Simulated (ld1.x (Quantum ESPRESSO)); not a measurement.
Scattering properties, RRKJ potential for plutonium (Pu)

* Element: Pu (Z = 94)
* Generator: ld1.x (Quantum ESPRESSO) 7.5
* Type: norm-conserving RRKJ (Kleinman–Bylander form)
* Functional: PBE
* Relativity: fully relativistic
* Frozen core: [Xe] 4f14 5d10
* Valence charge: 16
* Reference configuration: 5f6 6s2 6p6 6d0 7s2 7p0
* Partial waves: 6s (bound): rc 1.45 bohr; 6p (bound): rc 2.35 bohr; 6d (bound, empty): rc 3.50 bohr; 5f (bound): rc 1.80 bohr
* Local potential: all-electron potential smoothed inside 1.80 bohr (lloc = -2)
* Core correction: Bessel-smoothed model core inside 1.10 bohr
* rho0: 0.01

Open shells are filled in proportion to 2j + 1 (rel_dist='average').

Occupied shells without a wave of their own: 7s. They enter only through the test configuration that unscreens the potential, and ld1.x also counts them in the model core charge.

The phase is arctan(r·u′/u) with u = r·R(r), unwrapped; energies in Ry, scanned from -6 to 5 Ry. A pole is an energy at which the radial function vanishes at the test radius. The pseudo phase is shifted by a multiple of π to meet the all-electron one at the reference energy, and phase errors are pseudo minus all-electron; the curves can meet again beyond the range given. Levels narrower than the energy grid can be missing from the lists of poles. n/a: not evaluated, since a narrow level or a reset projector energy made the automatic matching unsafe.

| channel | radius (bohr) | reference energy (Ry) | poles, all-electron | poles, pseudo | unbroken range about the reference energy with phases within 0.05 rad | phase error 1 Ry above the reference energy (rad) |
| --- | --- | --- | --- | --- | --- | --- |
| s | 3.81 | -3.59 | 0.74 | 0.77 | n/a | n/a |
| p1/2 | 3.81 | -2.20 | -2.18, 1.44 | -2.18, 1.35 | below 0.0 | -0.000 |
| p3/2 | 3.81 | -1.47 | -1.42, 1.99 | -1.42, 1.87 | below 0.2 | -0.002 |
| d3/2 | 3.81 | -0.12 | 0.27, 3.54 | 0.27, 3.47 | below 4.7 | +0.001 |
| d5/2 | 3.81 | -0.09 | 0.36, 3.69 | 0.36, 3.52 | below 1.6 | -0.001 |
| f5/2 | 3.81 | -0.18 | -0.15, 2.34 | -0.15, 2.41 | below 1.0 | +0.021 |
| f7/2 | 3.81 | -0.11 | -0.07, 2.38 | -0.07, 2.45 | below 1.0 | +0.026 |

An occupied level of the Bessel-basis test differs from the generator's by 0.07 Ry, so cutoffs and ghosts were not judged. ld1.x takes every shell without a wave as core, so the model core holds the 7s electrons as well and exchange and correlation see them twice. This cancels in the reference configuration, but the file is broken for other ones, and its errors say nothing about a proper core correction.

Phases in the p3/2 channel:

| E (Ry) | all-electron | pseudo |
| --- | --- | --- |
| -6.00 | 1.460 | 1.460 |
| -5.74 | 1.457 | 1.457 |
| -5.48 | 1.454 | 1.454 |
| -5.22 | 1.451 | 1.451 |
| -4.96 | 1.448 | 1.448 |
| -4.70 | 1.444 | 1.444 |
| -4.44 | 1.440 | 1.440 |
| -4.18 | 1.435 | 1.435 |
| -3.92 | 1.430 | 1.430 |
| -3.66 | 1.424 | 1.424 |
| -3.40 | 1.418 | 1.417 |
| -3.14 | 1.410 | 1.410 |
| -2.88 | 1.401 | 1.401 |
| -2.62 | 1.389 | 1.389 |
| -2.36 | 1.375 | 1.375 |
| -2.10 | 1.353 | 1.353 |
| -1.84 | 1.313 | 1.312 |
| -1.58 | 1.056 | 1.056 |
| -1.32 | -1.697 | -1.697 |
| -1.06 | -1.783 | -1.784 |
| -0.80 | -1.837 | -1.837 |
| -0.54 | -1.899 | -1.901 |
| -0.28 | -1.996 | -2.000 |
| -0.02 | -2.183 | -2.194 |
| 0.24 | -2.657 | -2.703 |
| 0.50 | -3.654 | -3.727 |
| 0.76 | -4.242 | -4.279 |
| 1.02 | -4.464 | -4.487 |
| 1.28 | -4.573 | -4.590 |
| 1.54 | -4.639 | -4.655 |
| 1.80 | -4.685 | -4.702 |
| 2.06 | -4.722 | -4.741 |
| 2.32 | -4.754 | -4.778 |
| 2.58 | -4.786 | -4.818 |
| 2.84 | -4.820 | -4.869 |
| 3.10 | -4.862 | -4.947 |
| 3.36 | -4.920 | -5.103 |
| 3.62 | -5.014 | -5.612 |
| 3.88 | -5.212 | -7.007 |
| 4.14 | -5.814 | -7.507 |
| 4.40 | -6.983 | -7.660 |
| 4.66 | -7.441 | -7.734 |
| 4.92 | -7.603 | -7.780 |

Time and hardware: the calculation behind this needed 3.2 s on one thread (processor not recorded).
